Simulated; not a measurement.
Results of a calculation; reference values are marked as such.
Bh III, configuration [Rn] 5f14 6d4 7s1. Level of theory: scalar-relativistic Kohn-Sham, PBEsol, spin-polarised, spherical densities, finite nucleus; open shells are filled with parallel spins first (spin-orbit coupling, left out, can overturn this in heavy ions); Fermi nuclear charge, rms radius 5.97 fm (estimated from 0.836 A^(1/3) + 0.57 fm) (a radial shooting solver on a logarithmic mesh with Libxc functionals).

Normalised radial functions P(r) = r R(r), r in bohr:

r,7s up,6d up,6d down
0.0004705,0.0311,0.0000,0.0000
0.0005477,0.0340,0.0000,0.0000
0.0006427,0.0371,0.0000,0.0000
0.0007482,0.0403,0.0000,0.0000
0.0008711,0.0436,0.0000,0.0000
0.001022,0.0472,0.0000,0.0000
0.00119,0.0507,0.0000,0.0000
0.001397,0.0543,0.0000,0.0000
0.001626,0.0576,0.0001,0.0001
0.001893,0.0607,0.0001,0.0001
0.002221,0.0636,0.0002,0.0002
0.002586,0.0658,0.0002,0.0002
0.00301,0.0672,0.0003,0.0003
0.003532,0.0675,0.0005,0.0005
0.004112,0.0664,0.0007,0.0008
0.004787,0.0636,0.0011,0.0011
0.005618,0.0584,0.0016,0.0017
0.00654,0.0509,0.0024,0.0025
0.007675,0.0400,0.0036,0.0037
0.008935,0.0266,0.0053,0.0054
0.0104,0.0103,0.0076,0.0078
0.01221,-0.0098,0.0111,0.0114
0.01421,-0.0307,0.0159,0.0163
0.01654,-0.0521,0.0224,0.0230
0.01941,-0.0730,0.0318,0.0326
0.0226,-0.0884,0.0436,0.0447
0.02631,-0.0963,0.0587,0.0602
0.03088,-0.0930,0.0785,0.0805
0.03594,-0.0759,0.1007,0.1032
0.04218,-0.0424,0.1265,0.1297
0.04911,0.0022,0.1509,0.1547
0.05717,0.0530,0.1713,0.1756
0.06709,0.1022,0.1825,0.1871
0.0781,0.1310,0.1766,0.1810
0.09092,0.1292,0.1481,0.1518
0.1067,0.0863,0.0897,0.0919
0.1242,0.0105,0.0090,0.0091
0.1458,-0.0854,-0.0912,-0.0936
0.1697,-0.1595,-0.1808,-0.1855
0.1975,-0.1825,-0.2392,-0.2453
0.2318,-0.1291,-0.2399,-0.2458
0.2699,-0.0121,-0.1687,-0.1726
0.3142,0.1291,-0.0343,-0.0346
0.3687,0.2373,0.1416,0.1458
0.4292,0.2446,0.2904,0.2981
0.4997,0.1392,0.3690,0.3780
0.5864,-0.0586,0.3380,0.3450
0.6826,-0.2539,0.1975,0.1993
0.8011,-0.3781,-0.0352,-0.0407
0.9326,-0.3648,-0.2869,-0.2991
1.086,-0.2173,-0.5183,-0.5341
1.274,0.0414,-0.6986,-0.7127
1.483,0.3190,-0.7891,-0.7958
1.727,0.5599,-0.7982,-0.7947
2.026,0.7178,-0.7323,-0.7208
2.359,0.7526,-0.6181,-0.6065
2.746,0.6820,-0.4773,-0.4712
3.223,0.5311,-0.3273,-0.3273
3.752,0.3651,-0.2052,-0.2090
4.403,0.2125,-0.1110,-0.1162
5.125,0.1090,-0.0541,-0.0590
5.967,0.0469,-0.0225,-0.0262
7.002,0.0156,-0.0073,-0.0094
8.152,0.0043,-0.0020,-0.0029

7s up: eigenvalue -23.957 eV, 6 radial nodes at r = 0.0113, 0.0488, 0.126, 0.273, 0.561, 1.24 bohr, <r> = 2.53 bohr, 90 % of the charge inside 3.60 bohr. 6d up: eigenvalue -22.830 eV, 3 radial nodes at r = 0.126, 0.325, 0.784 bohr, <r> = 1.96 bohr, 90 % of the charge inside 2.93 bohr. 6d down (empty): eigenvalue -19.552 eV, 3 radial nodes at r = 0.126, 0.324, 0.782 bohr, <r> = 1.95 bohr, 90 % of the charge inside 2.94 bohr.

Cost: the run behind this needed 0.49 s on one thread (processor not recorded).
